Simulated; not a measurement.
Ru+, 43 electrons, occupied as [Kr] 4d7. Calculated with a radial shooting solver on a logarithmic mesh with Libxc functionals: Dirac Kohn-Sham, PBE, spin-unpolarised, spherical densities, finite nucleus; open shells fill j = l - 1/2 first; Fermi nuclear charge, rms radius 4.4809 fm.

Unscreened Slater integrals over Kohn-Sham orbitals (cm^-1). Large and small components are both included.

integral          value
F0(4d5/2,4d5/2)  121430
F2(4d5/2,4d5/2)   59106
F4(4d5/2,4d5/2)   38095
F0(4d5/2,4d3/2)  122230
F2(4d5/2,4d3/2)   59520
G2(4d5/2,4d3/2)   59498
G4(4d5/2,4d3/2)   38362
F0(4d5/2,4p3/2)  141340
F2(4d5/2,4p3/2)   67165
G1(4d5/2,4p3/2)   83143
G3(4d5/2,4p3/2)   50356
F0(4d5/2,4p1/2)  142620
G3(4d5/2,4p1/2)   49681
F0(4d3/2,4d3/2)  123040
F2(4d3/2,4d3/2)   59953
F0(4d3/2,4p3/2)  142560
F2(4d3/2,4p3/2)   68089
G1(4d3/2,4p3/2)   84586
G3(4d3/2,4p3/2)   51252
F0(4d3/2,4p1/2)  143880
G1(4d3/2,4p1/2)   83598
F0(4p3/2,4p3/2)  173450
F2(4p3/2,4p3/2)   90839
F0(4p3/2,4p1/2)  175810
G2(4p3/2,4p1/2)   91878
F0(4p1/2,4p1/2)  178300

The calculation behind this took 0.1 s of wall time on one thread of Arm Neoverse V2. The host was shared, so the time is rough.
